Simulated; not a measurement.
The numbers below are computed, except where a source is named.
Species: Cf23+. Configuration: [Xe] 4f14 5d7. Level of theory: Dirac Kohn-Sham, PBE, spin-unpolarised, spherical densities, point nucleus; open shells fill j = l - 1/2 first (a radial shooting solver on a logarithmic mesh with Libxc functionals).

Radial electron density D(r) = 4 pi r^2 rho(r):

r (bohr),D(r) (e/bohr)
0.0008699,28.15
0.001142,39.00
0.001487,52.65
0.001936,69.62
0.002521,89.65
0.003283,111.5
0.004309,133.4
0.00561,150.0
0.007306,157.9
0.009513,155.0
0.01239,144.5
0.01626,137.1
0.02117,145.9
0.02757,171.1
0.0359,191.7
0.04712,182.8
0.06135,159.2
0.07989,165.1
0.104,188.9
0.1355,165.7
0.1778,122.0
0.2315,132.7
0.3015,130.1
0.3925,77.03
0.5111,46.26
0.6709,34.86
0.8736,14.89
1.138,2.570
1.481,0.1469
1.929,0.002044

D(r) has 4 maxima, at r = 0.00773, 0.0383, 0.107, 0.263 bohr, and minima at 0.0165, 0.0675, 0.190 bohr, inside which lie 2.12, 10.83, 30.18 electrons.

The calculation behind this took 0.19 s of wall time on one thread (processor not recorded).
